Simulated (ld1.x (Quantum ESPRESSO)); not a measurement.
## Scattering properties, ultrasoft potential for W (Z = 74)

tungsten (W), ultrasoft, made with ld1.x (Quantum ESPRESSO) 7.5 (LDA (PZ), scalar-relativistic). Core [Xe] 4f14, reference 5d4 6s1 6p1. Waves: 6s (bound): rcut 2.45, rcutus 3.76 bohr; 6s channel at 1.45 Ry: rcut 2.45, rcutus 3.76 bohr; 6p (bound): rcut 2.85, rcutus 3.95 bohr; 6p channel at 0.3 Ry: rcut 2.85, rcutus 3.95 bohr; 5d (bound): rcut 2.15, rcutus 2.80 bohr; 5d channel at 2.7 Ry: rcut 2.15, rcutus 2.80 bohr. Local part: all-electron potential smoothed inside 2.30 bohr (lloc = -1). Core correction: none. Augmentation charge: PSQ, radius 2.10 bohr.

The phase is arctan(r·u′/u) with u = r·R(r), unwrapped; energies in Ry, scanned from -3 to 5 Ry. A pole is an energy at which the radial function vanishes at the test radius. The pseudo phase is shifted by a multiple of π to meet the all-electron one at the reference energy, and phase errors are pseudo minus all-electron; the curves can meet again beyond the range given. Levels narrower than the energy grid can be missing from the lists of poles.

```tsv
channel	radius (bohr)	reference energy (Ry)	poles, all-electron	poles, pseudo	unbroken range about the reference energy with phases within 0.05 rad	phase error 1 Ry above the reference energy (rad)
s	4.33	-0.51	-0.27, 2.47	-0.28, 0.30, 2.51	below 0.1	-3.069
p	4.33	-0.17	0.40, 3.37	0.40, 1.68, 3.72	below 1.2	-0.002
d	4.33	-0.45	-0.40, 1.63, 4.96	-0.40, 1.63, 4.80	the whole range	-0.038
```

Phases in the p channel:

```
E (Ry)  all-electron  pseudo
 -3.00         1.430   1.430
 -2.76         1.423   1.423
 -2.52         1.415   1.415
 -2.28         1.406   1.406
 -2.04         1.395   1.394
 -1.80         1.380   1.380
 -1.56         1.362   1.362
 -1.32         1.337   1.337
 -1.08         1.301   1.301
 -0.84         1.242   1.241
 -0.60         1.119   1.119
 -0.36         0.721   0.721
 -0.12        -0.797  -0.797
  0.12        -1.389  -1.389
  0.36        -1.552  -1.552
  0.60        -1.642  -1.642
  0.84        -1.717  -1.719
  1.08        -1.809  -1.820
  1.32        -1.972  -2.073
  1.56        -2.446  -4.217
  1.80        -3.760  -4.973
  2.04        -4.328  -6.208
  2.28        -4.502  -7.386
  2.52        -4.585  -7.618
  2.76        -4.635  -7.711
  3.00        -4.671  -7.764
  3.24        -4.699  -7.801
  3.48        -4.723  -7.830
  3.72        -4.747  -7.854
  3.96        -4.770  -7.877
  4.20        -4.798  -7.900
  4.44        -4.832  -7.927
  4.68        -4.882  -7.962
  4.92        -4.969  -8.013
```

The run behind this took 0.87 s of wall time on one thread (processor not recorded).
